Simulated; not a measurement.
**Appearance energy of a fragment ion: C2H8OSi → [SiH3]+ + C2H5O + e⁻**

Species: C2H8OSi `CCO[SiH3]`, singlet; [SiH3]+ `[SiH3+]`, singlet; C2H5O (ethoxy radical) `CC[O]`, doublet. 

Shapes, held fixed at every level: PBE0-D4/def2-TZVP. Flexible molecules stand in one conformer, not always the lowest. Programs: an electronic-structure code. Electronic energies: no zero-point or thermal term.

```csv
level,kind,ΔE (eV),less CCSD(T)/CBS estimate,core time (sum over the molecules)
HF/def2-SVP,Hartree–Fock,+11.15,-2.04,–
SPW92/def2-TZVPP,LDA,+13.49,+0.30,11 s
PBE-D4/def2-TZVPP,GGA,+12.86,-0.33,22 s
B3LYP-D4/def2-TZVPP,global hybrid,+12.92,-0.27,41 s
wB97M-V/def2-TZVPP,range-separated hybrid,+12.93,-0.26,1.8 min
wB97X-V/def2-TZVPP,range-separated hybrid,+12.93,-0.26,81 s
CCSD/def2-SVP,coupled cluster or CI,+12.49,-0.70,–
CCSD(T)/CBS estimate,coupled cluster or CI,+13.19,0.00,12 min
```

The highest level, CCSD(T)/CBS estimate, gives ΔE = +13.19 eV; the levels span +11.15 to +13.49. The column of differences is taken from that level and isn't an error. No measured value is set beside it here. Open shells run unrestricted. The CBS estimate extrapolates MP2 from def2-TZVPP and def2-QZVPP and adds CCSD(T) − MP2 in the triple-zeta set, cores frozen. The onset seen in experiment also holds zero-point changes and kinetic shifts. Core time is wall time times threads, on shared x86 and Arm servers, and rough.

Timing: 21 of the runs behind this (inputs of 4 to 12 atoms) needed 0.15 s to 2 min of wall time each (median 3.3 s), on 2 to 4 threads of Arm Neoverse V1 (where recorded). Among them: PBE-D4/def2-TZVPP single point (3 runs), 0.3 to 6 s each; PBE0-D4/def2-TZVP vibrational analysis (3 runs), 2 s to 2 min each. The times give a sense of scale, and aren't a controlled comparison. Some hosts were shared, so the times are rough. The program was a development build.
